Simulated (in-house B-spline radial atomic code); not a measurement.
## Ac IV (Ac3+): [Xe] 4f14 5d10 6s2 6p6

Level of theory: Dirac-Kohn-Sham B97-1, spherical fractional occupations, Fermi nucleus of rms radius 5.66974 fm; calculated with a B-spline radial code for spherical atoms.

Z_r = [3n² - l(l+1)]/(2<r>); Z_e = n√(-2ε); the last column is Slater's effective charge. Values are occupation-weighted means over j. An effective charge above Z reflects the relativistic contraction of the inner shells.

| shell | electrons | ε (eV) | <r> (bohr) | Z_r | Z_e | Slater |
| --- | --- | --- | --- | --- | --- | --- |
| 1s | 2 | -106930 | 0.01434 | 104.64 | 88.65 | 88.70 |
| 2s | 2 | -19779 | 0.05946 | 100.92 | 76.25 | 84.85 |
| 2p | 6 | -16891 | 0.05489 | 91.10 | 70.47 | 84.85 |
| 3s | 2 | -4964.9 | 0.1546 | 87.30 | 57.31 | 77.75 |
| 3p | 6 | -4139.4 | 0.1573 | 79.45 | 52.33 | 77.75 |
| 3d | 10 | -3267.7 | 0.1442 | 72.79 | 46.49 | 67.85 |
| 4s | 2 | -1258.5 | 0.3376 | 71.09 | 38.47 | 61.25 |
| 4p | 6 | -983.49 | 0.3603 | 63.83 | 34.01 | 61.25 |
| 4d | 10 | -660.3 | 0.3773 | 55.65 | 27.87 | 49.85 |
| 4f | 14 | -328.54 | 0.379 | 47.49 | 19.66 | 38.45 |
| 5s | 2 | -290.14 | 0.7158 | 52.39 | 23.09 | 31.35 |
| 5p | 6 | -205.3 | 0.8015 | 45.54 | 19.42 | 31.35 |
| 5d | 10 | -104.41 | 0.9617 | 35.88 | 13.85 | 17.85 |
| 6s | 2 | -64.076 | 1.597 | 33.82 | 13.02 | 11.25 |
| 6p | 6 | -42.97 | 1.913 | 27.70 | 10.66 | 11.25 |

The least bound orbital is 6p3/2 at -40.56 eV, and it is also the most diffuse (<r> = 1.982 bohr).

Spin-orbit splittings of the orbital energies (j = l + 1/2 above j = l - 1/2 when positive): 2p 3250 eV, 3p 743.6 eV, 3d 153.2 eV, 4p 191.2 eV, 4d 35.52 eV, 4f 8.928 eV, 5p 42.99 eV, 5d 6.267 eV, 6p 7.235 eV.

For the 1s electron the small component carries 11.8 % of the norm, the zero-frequency Breit interaction raises the level by 455.3 eV, self-energy by 306.6 eV, and vacuum polarisation lowers it by 72.93 eV.

Cost: the calculation behind this took 2.9 s (wall time) on one thread (processor not recorded).
